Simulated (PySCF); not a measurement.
Constitutional and geometric isomers with formula CH6Si3. Isolated molecules, 0 K electronic values unless said otherwise. One relaxed conformer stands for each flexible species; it need not be the lowest. Strings in code marks are SMILES.

All values below come from PBE0-D3(BJ)/def2-TZVP (PySCF 2.14.0). All candidates: neutral, multiplicity 1. Excitations are Tamm–Dancoff values on a coarser integration grid. The basis has no diffuse functions, so Rydberg states are missing or too high.

| Property | Result |
|---|---|
| HOMO–LUMO gap | 4.54 eV |
| T1 excitation (TDA) | 2.48 eV |
| LUMO | -2.11 eV |

Problem. Name which member has these values.
A. `C=[Si]1[SiH2][SiH2]1`
B. `[SiH2]=C1[SiH2][SiH2]1`
C. `C1=[SiH][SiH2][SiH2]1`
D. `C[SiH]1[SiH]=[SiH]1`

Solution. B, `[SiH2]=C1[SiH2][SiH2]1`. The others give `C1=[SiH][SiH2][SiH2]1`: 5.17 eV, 2.61 eV, -1.73 eV; `C=[Si]1[SiH2][SiH2]1`: 4.32 eV, 1.89 eV, -2.40 eV; `C[SiH]1[SiH]=[SiH]1`: 4.36 eV, 2.09 eV, -1.66 eV
